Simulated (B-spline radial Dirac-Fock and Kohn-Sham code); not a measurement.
Method: relaxed Dirac-Fock hole states (ΔSCF) with Breit and QED corrections and a finite nucleus. Computed with a radial B-spline solver. Correlation and solid-state effects are left out.

**Question.** Identify the element and charge state from the binding energies below (tabulated ground configuration; the least bound level is included).

```
level  binding energy (eV)
    K              23571.2
   L1               3763.8
   L3               3351.0
   M3                827.9
   M4                642.6
   N1                362.7
 N2,3                327.3
```

**Answer.** Rh¹⁴⁺: Z = 45 with 31 electrons, [Ar] 3d10 4s2 4p1. The hydrogen-like estimate √(E/Ry) = 41.6 for the K level lies 3.4 below Z (screening lowers it, relativity raises it); the outermost level, at 327.3 eV, points to the charge.

**Question.** An atom or ion in its tabulated ground configuration has these computed binding energies (the last is its least bound level). Which is it?

```
level  binding energy (eV)
    K              44319.3
   L1              10044.2
 L2,3               9434.5
```

**Answer.** Ce⁴⁹⁺: Z = 58 with 9 electrons, [He] 2s2 2p5. The hydrogen-like estimate √(E/Ry) = 57.1 for the K level lies 0.9 below Z (screening lowers it, relativity raises it); the outermost level, at 9434.5 eV, points to the charge.

**Question.** An atom or ion in its tabulated ground configuration has these computed binding energies (the last is its least bound level). Which is it?

```
level  binding energy (eV)
   1s              16684.7
   2s               3824.5
   2p               3714.4
```

**Answer.** Kr³¹⁺: Z = 36 with 5 electrons, [He] 2s2 2p1. The hydrogen-like estimate √(E/Ry) = 35.0 for the K level lies 1.0 below Z; the outermost level, at 3714.4 eV, points to the charge.

**Question.** An atom or ion in its tabulated ground configuration has these computed binding energies (the last is its least bound level). Which is it?

| level | binding energy (eV) |
| --- | --- |
| 1s | 115975.7 |
| 3p1/2 | 5566.3 |
| 3d3/2 | 4107.3 |
| 3d5/2 | 3931.2 |
| 4d5/2 | 1109.9 |
| 5s | 673.7 |
| 5d | 434.4 |

**Answer.** U¹⁸⁺: Z = 92 with 74 electrons, [Xe] 4f14 5d6. The hydrogen-like estimate √(E/Ry) = 92.3 for the K level lies 0.3 above Z (screening lowers it, relativity raises it); the outermost level, at 434.4 eV, points to the charge.
